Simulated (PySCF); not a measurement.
Numbering as in the mapped SMILES `[CH3:1][S:2](=[O:3])(=[O:4])[c:5]1[cH:6][cH:7][cH:8][n:9][cH:10]1`. Each H is labelled by its parent atom.

PySCF calculation with geometry: PBE0-D3(BJ)/def2-SVP and shieldings: GIAO CAM-B3LYP/pcSseg-1; non-relativistic, no solvent model, single conformer, one averaged value for each set of equivalent atoms.

Referencing at the same level of theory: ¹³C (σ = 182.45 ppm), ¹H (σ = 31.33 ppm) against TMS; ³³S (σ = 487.21 ppm) against CS2; H2O for ¹⁷O (σ = 338.55 ppm); ¹⁵N (σ = 267.29 ppm) vs NH3.

| atoms | nucleus | count | δ (ppm) |
| --- | --- | --- | --- |
| H(C10) | ¹H | 1 | 9.19 |
| C1 | ¹³C | 1 | 51.3 |
| C6 | ¹³C | 1 | ? |
| H(C8) | ¹H | 1 | 8.94 |
| H(C6) | ¹H | 1 | 8.28 |
| C5 | ¹³C | 1 | ? |
| N9 | ¹⁵N | 1 | ? |
| H(C1) | ¹H | 3 | 2.64 |
| H(C7) | ¹H | 1 | 7.37 |
| C10 | ¹³C | 1 | 159.6 |
| O3/O4 | ¹⁷O | 2 | 212.3 |
| C8 | ¹³C | 1 | 164.0 |
| S2 | ³³S | 1 | ? |
| C7 | ¹³C | 1 | 131.0 |

Complete the table.

Answers


- C5: 147.6 ppm, aromatic carbon bearing sulfur
- C6: 145.7 ppm, aromatic CH
- S2: 297 ppm, sulfone sulfur
- N9: 374.6 ppm, pyridine-type ring nitrogen

Shifts are as computed, not scaled to solution data. Of 1211 compounds with measured shifts, 218 miss one by over three times the rms of a fit or turn the order of signals round; such compounds aren't used in these exercises. Experimental scales use liquid or dissolved standards, which lie at an offset from isolated NH3 (liquid NH3: subtract about 20 ppm) and H2O (liquid H2O: subtract about 36 ppm). Unscaled 15N shifts of sp2 nitrogen come out 20 to 40 ppm too high even then.

Cost: the CAM-B3LYP/pcSseg-1 NMR shielding run behind this (17 atoms in its input) took 84 s (wall time) on one thread (processor not recorded).
